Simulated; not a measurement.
# A geometry optimisation of CH6GaSi2+ with PBE0-D3(BJ)/pcseg-1

The starting geometry of this gas-phase singlet was optimised with GFN2-xTB.

```yaml
atoms:
  - { symbol: C, position_ang: [-1.5297, -0.4804, -0.5433] }
  - { symbol: Ga, position_ang: [-3.2154, -3.0596, -1.6532] }
  - { symbol: Si, position_ang: [-3.1111, -1.0843, 0.3524] }
  - { symbol: Si, position_ang: [-1.9782, 0.5416, -2.1094] }
  - { symbol: H, position_ang: [-0.9424, -1.3465, -0.8779] }
  - { symbol: H, position_ang: [-0.8748, 0.1065, 0.0985] }
  - { symbol: H, position_ang: [-3.2600, 0.0140, 1.3524] }
  - { symbol: H, position_ang: [-2.9481, -0.3674, -2.8149] }
  - { symbol: H, position_ang: [-0.7845, 0.7657, -2.9156] }
  - { symbol: H, position_ang: [-2.6575, 1.7650, -1.7010] }
```

Predict what it relaxes into with PBE0-D3(BJ)/pcseg-1.

New bonds form, giving a structure with H8 bridging Si3 and Si4, given below by its coordinates. Distances that change by over a tenth: Si4–H8 (1.50 → 1.68 Å). Contacts that close: Si3–Si4 (3.16 → 2.51 Å), Si3–H8 (3.25 → 1.71 Å).

The energy falls by 0.74 eV over 22 steps:

```
step  E − E(last) (eV)
   1             0.737
   3             0.542
   6             0.471
   8             0.461
  10             0.437
  13             0.324
  15             0.055
  17             0.008
  20             0.000
  22             0.000
```

Final geometry (Å):

```xyz
10

C    -1.1634   -0.3587   -0.4550
Ga   -3.7613   -3.6631   -1.2827
Si   -2.9348   -1.0743   -0.5179
Si   -1.7464    0.6857   -1.8641
H    -0.3625   -1.0602   -0.7071
H    -0.9321    0.1853    0.4661
H    -3.7442   -0.1244    0.3112
H    -3.1900   -0.1617   -1.9426
H    -1.2652    0.3609   -3.2250
H    -2.2019    2.0652   -1.5951
```

Frequencies at the end are all real (lowest 54 cm⁻¹). Run with an electronic-structure code, 3.4 min on 2 threads of AMD EPYC (Zen 3), on a shared host.
